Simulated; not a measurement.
C$_{2}$H$_{2}$Cl$_{2}$, charge -1, doublet, at a GFN2-xTB geometry (a state made from the parent by changing its charge; the spin is typed, not shown lowest) (a gas-phase anion, which may not be bound at this level). Base run: HF/STO-3G.

Here is a job for the program.
Input:
```yaml
crystal:
  periodic: [false, false, false]
  atoms:
    - {symbol: Cl, position_ang: [2.51738228, 0.38335657, 0.05084460]}
    - {symbol: C, position_ang: [0.47315666, -0.40519263, -0.04298517]}
    - {symbol: C, position_ang: [-0.47155802, 0.40285357, -0.07244341]}
    - {symbol: Cl, position_ang: [-2.51803969, -0.38239467, -0.00337676]}
    - {symbol: H, position_ang: [0.66593518, -1.44781262, -0.01866378]}
    - {symbol: H, position_ang: [-0.66435104, 1.44549478, -0.09571796]}
basis:
  gaussian:
    orbitals: STO-3G
hamiltonian:
  xc: hf
total_charge: -1
magnetization: {spin_polarized: true, initial_magnetization: 1}
```

The base run was repeated with changes; each row names its change, and settings that it needs were set with it.

```
change                                                             ΔE vs base (kcal/mol)
-----------------------------------------------------------------  ---------------------
base                                                                               0.000
fitting.mean_field = def2-universal-JKFIT                                         -0.412
accuracy = high                                                                   -0.007
lower_state_search = off                                                           0.045
nuclear_model = gaussian                                                           0.355
fitting.mean_field = cc-pVTZ-JKFIT                                                 0.005
lower_state_search = full                                                          0.000
forces = on                                                                        0.000
point_charge = charge:0.5 position_ang:0.1203, 4.9334, -2.5632                    -26.74
point_charge = charge:-1.0 position_ang:-1.5911, -2.6793, -4.6201                  54.74
point_charge = charge:1.0 position_ang:-0.7243, 5.3377, 1.2925                    -53.20
```

The program warned in this series: the state or the total is in doubt.

A gas-phase anion may not be bound at this level; its values then depend on the basis.
